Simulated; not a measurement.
**Nudged elastic band run: FH₇O₃SiTi**

Input file:

```yaml
crystal:
  periodic: [false, false, false]
  atoms:
    - { symbol: Ti, position_ang: [-0.148125, -0.483265, -0.008545] }
    - { symbol: F, position_ang: [0.399129, 0.170737, 1.551139] }
    - { symbol: O, position_ang: [1.181467, -0.324297, -1.205328] }
    - { symbol: H, position_ang: [1.729882, -1.0293, -1.592416] }
    - { symbol: O, position_ang: [-1.591393, 0.420266, -0.577662] }
    - { symbol: Si, position_ang: [-2.613429, 1.550771, -1.287712] }
    - { symbol: H, position_ang: [-4.024207, 1.290332, -0.83459] }
    - { symbol: H, position_ang: [-2.206836, 2.939144, -0.879111] }
    - { symbol: H, position_ang: [-2.54895, 1.429318, -2.78651] }
    - { symbol: O, position_ang: [-0.545924, -2.214128, 0.206851] }
    - { symbol: H, position_ang: [-1.371174, -2.714065, 0.080604] }
    - { symbol: H, position_ang: [1.58072, 2.983884, 2.230337] }
    - { symbol: H, position_ang: [1.297641, 2.281005, 2.094643] }
basis:
  gaussian: { orbitals: def2-SVP }
hamiltonian:
  xc: pbe
neb:
  order_check: false
  images: 5
  f_tol: 0.03
  max_iterations: 60
  final_atoms:
    - { symbol: Ti, position_ang: [-0.30679378, -0.11748715, 0.04719953] }
    - { symbol: F, position_ang: [-0.06607014, 0.78112457, 1.56202139] }
    - { symbol: O, position_ang: [1.11954077, 0.14482032, -1.01118589] }
    - { symbol: H, position_ang: [1.85424842, -0.46674093, -1.19214722] }
    - { symbol: O, position_ang: [-1.78728329, 0.46758451, -0.78269741] }
    - { symbol: Si, position_ang: [-2.93725202, 1.38630987, -1.59503377] }
    - { symbol: H, position_ang: [-4.30925242, 0.98791835, -1.12185844] }
    - { symbol: H, position_ang: [-2.71523522, 2.84716471, -1.31739799] }
    - { symbol: H, position_ang: [-2.83214825, 1.13979446, -3.07597929] }
    - { symbol: O, position_ang: [-0.44652231, -1.85911709, 0.4388497] }
    - { symbol: H, position_ang: [-1.14359765, -2.51530677, 0.26408357] }
    - { symbol: H, position_ang: [2.70454194, 1.88113549, 2.48296817] }
    - { symbol: H, position_ang: [2.00462495, 1.62320166, 2.29287765] }
  initial_path:
    images:
      - { positions_ang: [[-0.148125, -0.483265, -0.008545], [0.399129, 0.170737, 1.551139], [1.181467, -0.324297, -1.205328], [1.729882, -1.0293, -1.592416], [-1.591393, 0.420266, -0.577662], [-2.613429, 1.550771, -1.287712], [-4.024207, 1.290332, -0.83459], [-2.206836, 2.939144, -0.879111], [-2.54895, 1.429318, -2.78651], [-0.545924, -2.214128, 0.206851], [-1.371174, -2.714065, 0.080604], [1.58072, 2.983884, 2.230337], [1.297641, 2.281005, 2.094643]] }
      - { positions_ang: [[-0.09766321, -0.32055528, -0.00552707], [0.28234857, 0.13763966, 1.76043138], [1.38767947, -0.22324006, -1.02891405], [1.85695722, -1.012022, -1.31828977], [-1.36412821, 0.79835147, -0.60764585], [-2.58498762, 1.5675059, -1.23035401], [-3.79046751, 1.14302811, -0.60625728], [-2.46642596, 2.95513615, -0.96832065], [-2.59403153, 1.28884448, -2.67119727], [-0.670211, -2.00188395, -0.05266669], [-1.36698877, -2.48193082, 0.12836088], [1.41039135, 2.52306674, 1.67371067], [1.13632821, 1.92646161, 1.91836971]] }
      - { positions_ang: [[-0.04720142, -0.15784556, -0.00250914], [0.16556814, 0.10454231, 1.96972376], [1.59389193, -0.12218313, -0.85250011], [1.98403243, -0.994744, -1.04416355], [-1.13686343, 1.17643695, -0.6376297], [-2.55654623, 1.5842408, -1.17299601], [-3.55672802, 0.99572421, -0.37792456], [-2.72601593, 2.97112829, -1.05753031], [-2.63911306, 1.14837096, -2.55588455], [-0.794498, -1.78963991, -0.31218438], [-1.36280354, -2.24979663, 0.17611777], [1.24006271, 2.06224948, 1.11708435], [0.97501541, 1.57191823, 1.74209642]] }
      - { positions_ang: [[0.00326036, 0.00486417, 0.0005088], [0.04878771, 0.07144497, 2.17901614], [1.8001044, -0.02112619, -0.67608616], [2.11110765, -0.97746599, -0.77003732], [-0.90959864, 1.55452242, -0.66761355], [-2.52810485, 1.60097569, -1.11563802], [-3.32298852, 0.84842032, -0.14959185], [-2.98560589, 2.98712044, -1.14673996], [-2.68419459, 1.00789744, -2.44057182], [-0.918785, -1.57739586, -0.57170207], [-1.35861831, -2.01766245, 0.22387465], [1.06973406, 1.60143221, 0.56045802], [0.81370262, 1.21737484, 1.56582313]] }
      - { positions_ang: [[-0.10009102, -0.03591961, 0.01607237], [0.01050176, 0.30800483, 1.97335122], [1.57324986, 0.03418931, -0.78778607], [2.0254879, -0.80722431, -0.91074062], [-1.20216019, 1.19220978, -0.70597484], [-2.66448724, 1.52942042, -1.2754366], [-3.65174316, 0.89491966, -0.47368071], [-2.89548233, 2.94046853, -1.20362597], [-2.73351248, 1.05186311, -2.65237431], [-0.7613641, -1.67130294, -0.23485148], [-1.28694476, -2.18354389, 0.23727763], [1.61467002, 1.69466664, 1.20129474], [1.21067673, 1.35265045, 1.80817464]] }
      - { positions_ang: [[-0.2034424, -0.07670338, 0.03163595], [-0.02778419, 0.5445647, 1.76768631], [1.34639531, 0.08950482, -0.89948598], [1.93986816, -0.63698262, -1.05144392], [-1.49472174, 0.82989715, -0.74433612], [-2.80086963, 1.45786515, -1.43523519], [-3.98049779, 0.94141901, -0.79776958], [-2.80535878, 2.89381662, -1.26051198], [-2.78283036, 1.09582878, -2.8641768], [-0.60394321, -1.76521002, 0.10199911], [-1.2152712, -2.34942533, 0.2506806], [2.15960598, 1.78790106, 1.84213146], [1.60765084, 1.48792606, 2.05052615]] }
      - { positions_ang: [[-0.30679378, -0.11748715, 0.04719953], [-0.06607014, 0.78112457, 1.56202139], [1.11954077, 0.14482032, -1.01118589], [1.85424842, -0.46674093, -1.19214722], [-1.78728329, 0.46758451, -0.78269741], [-2.93725202, 1.38630987, -1.59503377], [-4.30925242, 0.98791835, -1.12185844], [-2.71523522, 2.84716471, -1.31739799], [-2.83214825, 1.13979446, -3.07597929], [-0.44652231, -1.85911709, 0.4388497], [-1.14359765, -2.51530677, 0.26408357], [2.70454194, 1.88113549, 2.48296817], [2.00462495, 1.62320166, 2.29287765]] }
```

Launched with:

```bash
$ dft run input.yaml --threads 4 --pin off --max-ram 5120MiB --backend cpu --events-out ev --progress --plain --runs-dir out
```

Output, in part (warnings, iteration lines, the closing report on the highest movable image, with atoms numbered from 0):

```
NEB end point (image 0): max|allowed force component| = 2.160e-2 eV/Å (the criterion of neb.relax_end_points is 1.000e-2)
NEB end point (image 6): max|allowed force component| = 2.453e-2 eV/Å (the criterion of neb.relax_end_points is 1.000e-2)
NEB iter   1: max|band force component| = 6.311e0 eV/Å  barrier→ = 3.0690 eV  barrier← = 3.0689 eV  Δτ_max = 0.2000 Å  (295 SCF iters)
NEB iter   2: max|band force component| = 2.298e0 eV/Å  barrier→ = 1.5495 eV  barrier← = 1.5494 eV  Δτ_max = 0.2000 Å  (179 SCF iters)
NEB iter   3: max|band force component| = 4.226e0 eV/Å  barrier→ = 1.2661 eV  barrier← = 1.2660 eV  Δτ_max = 0.0999 Å  (165 SCF iters)
NEB iter   4: max|band force component| = 1.065e0 eV/Å  barrier→ = 0.6537 eV  barrier← = 0.6537 eV  Δτ_max = 0.1986 Å  (169 SCF iters)
NEB iter   5: max|band force component| = 7.792e-1 eV/Å  barrier→ = 0.4706 eV  barrier← = 0.4706 eV  Δτ_max = 0.1990 Å  (161 SCF iters)
NEB iter   6: max|band force component| = 9.333e-1 eV/Å  barrier→ = 0.3095 eV  barrier← = 0.3094 eV  Δτ_max = 0.0999 Å  (163 SCF iters)
NEB iter   7: max|band force component| = 5.061e-1 eV/Å  barrier→ = 0.2317 eV  barrier← = 0.2316 eV  Δτ_max = 0.1990 Å  (157 SCF iters)
NEB iter   8: max|band force component| = 2.591e-1 eV/Å  barrier→ = 0.1408 eV  barrier← = 0.1408 eV  CI = image 3  Δτ_max = 0.1978 Å  (162 SCF iters)
NEB iter   9: max|band force component| = 2.980e-1 eV/Å  barrier→ = 0.0952 eV  barrier← = 0.0951 eV  CI = image 3  Δτ_max = 0.2000 Å  (158 SCF iters)
NEB iter  10: max|band force component| = 2.164e-1 eV/Å  barrier→ = 0.0687 eV  barrier← = 0.0686 eV  CI = image 3  Δτ_max = 0.1986 Å  (174 SCF iters)
NEB iter  11: max|band force component| = 1.517e-1 eV/Å  barrier→ = 0.0592 eV  barrier← = 0.0591 eV  CI = image 3  Δτ_max = 0.1995 Å  (159 SCF iters)
NEB iter  12: max|band force component| = 9.121e-2 eV/Å  barrier→ = 0.0554 eV  barrier← = 0.0553 eV  CI = image 3  Δτ_max = 0.1977 Å  (158 SCF iters)
NEB iter  13: max|band force component| = 1.027e-1 eV/Å  barrier→ = 0.0480 eV  barrier← = 0.0480 eV  CI = image 3  Δτ_max = 0.0999 Å  (155 SCF iters)
NEB iter  14: max|band force component| = 8.922e-2 eV/Å  barrier→ = 0.0448 eV  barrier← = 0.0448 eV  CI = image 3  Δτ_max = 0.0999 Å  (155 SCF iters)
NEB iter  15: max|band force component| = 8.732e-2 eV/Å  barrier→ = 0.0418 eV  barrier← = 0.0418 eV  CI = image 3  Δτ_max = 0.1006 Å  (154 SCF iters)
NEB iter  16: max|band force component| = 1.136e-1 eV/Å  barrier→ = 0.0386 eV  barrier← = 0.0386 eV  CI = image 3  Δτ_max = 0.0503 Å  (156 SCF iters)
NEB iter  17: max|band force component| = 1.429e-1 eV/Å  barrier→ = 0.0372 eV  barrier← = 0.0372 eV  CI = image 3  Δτ_max = 0.0251 Å  (156 SCF iters)
NEB iter  18: max|band force component| = 1.054e-1 eV/Å  barrier→ = 0.0369 eV  barrier← = 0.0369 eV  CI = image 3  Δτ_max = 0.0251 Å  (148 SCF iters)
NEB iter  19: max|band force component| = 5.364e-2 eV/Å  barrier→ = 0.0363 eV  barrier← = 0.0362 eV  CI = image 3  Δτ_max = 0.0499 Å  (158 SCF iters)
NEB iter  20: max|band force component| = 4.868e-2 eV/Å  barrier→ = 0.0349 eV  barrier← = 0.0348 eV  CI = image 3  Δτ_max = 0.0499 Å  (157 SCF iters)
NEB iter  21: max|band force component| = 4.414e-2 eV/Å  barrier→ = 0.0337 eV  barrier← = 0.0336 eV  CI = image 3  Δτ_max = 0.0998 Å  (158 SCF iters)
NEB iter  22: max|band force component| = 5.409e-2 eV/Å  barrier→ = 0.0317 eV  barrier← = 0.0316 eV  CI = image 3  Δτ_max = 0.0499 Å  (157 SCF iters)
NEB iter  23: max|band force component| = 5.670e-2 eV/Å  barrier→ = 0.0307 eV  barrier← = 0.0307 eV  CI = image 3  Δτ_max = 0.0250 Å  (157 SCF iters)
NEB iter  24: max|band force component| = 4.865e-2 eV/Å  barrier→ = 0.0303 eV  barrier← = 0.0302 eV  CI = image 3  Δτ_max = 0.0250 Å  (157 SCF iters)
NEB iter  25: max|band force component| = 6.166e-2 eV/Å  barrier→ = 0.0298 eV  barrier← = 0.0297 eV  CI = image 3  Δτ_max = 0.0125 Å  (156 SCF iters)
NEB iter  26: max|band force component| = 4.060e-2 eV/Å  barrier→ = 0.0296 eV  barrier← = 0.0295 eV  CI = image 3  Δτ_max = 0.0125 Å  (150 SCF iters)
NEB iter  27: max|band force component| = 2.855e-2 eV/Å  barrier→ = 0.0293 eV  barrier← = 0.0293 eV  CI = image 3  Δτ_max = 0.0125 Å  (146 SCF iters)
NEB iter  28: max|band force component| = 2.855e-2 eV/Å  barrier→ = 0.0291 eV  barrier← = 0.0290 eV  CI = image 3  Δτ_max = 0.0000 Å  (187 SCF iters)
Total energy: -39940.19142834 eV, -1467.7749625574 hartree
Atom 0 at    -0.228354    -0.213151    -0.071594 Å, force    -0.001337    -0.005148    -0.006031 eV/Å
Atom 1 at     0.128476     0.190307     1.618619 Å, force    -0.001300    -0.000148    -0.007022 eV/Å
Atom 2 at     1.280786    -0.130990    -1.039726 Å, force     0.003718     0.006786    -0.006508 eV/Å
Atom 3 at     1.791273    -0.864151    -1.425708 Å, force    -0.002812    -0.006596    -0.000983 eV/Å
Atom 4 at    -1.430770     0.956728    -0.727182 Å, force    -0.024607    -0.009010     0.006136 eV/Å
Atom 5 at    -2.843193     1.560608    -1.401134 Å, force     0.017978     0.001473    -0.002273 eV/Å
Atom 6 at    -4.040168     1.041714    -0.649122 Å, force    -0.000571    -0.000090     0.000689 eV/Å
Atom 7 at    -2.829976     3.061979    -1.328252 Å, force     0.000861    -0.000286     0.001045 eV/Å
Atom 8 at    -2.947445     1.135600    -2.841110 Å, force    -0.001937     0.001727    -0.001077 eV/Å
Atom 9 at    -0.875037    -1.879133    -0.121477 Å, force     0.017323     0.011092     0.018177 eV/Å
Atom 10 at    -1.136343    -2.522483     0.559273 Å, force    -0.008105    -0.000758    -0.007367 eV/Å
Atom 11 at     2.422241     2.234173     2.249497 Å, force    -0.003015    -0.002909     0.004875 eV/Å
Atom 12 at     1.847311     1.729201     2.169618 Å, force     0.003804     0.003867     0.000340 eV/Å
Dipole moment:    -0.096174    -0.552113    -0.134285 e Å
```

It converged. The band force fell under the threshold earlier too, but the program's further tests of the path sent the band on. A vibrational analysis at the climbing image gives no mode beyond 40i cm⁻¹: the surface is too flat there to confirm a saddle point.

Final band:

```
image  path coordinate (Å)  energy (kcal/mol)
    0                 0.00                0.0
    1                 0.81                0.0
    2                 1.61                0.5
    3                 2.41                0.7
    4                 3.11                0.3
    5                 3.82                0.0
    6                 4.52                0.0
```

Run time: 3.9 min on 4 threads of Arm Neoverse V2, on a shared host, peak memory 0.22 GiB.
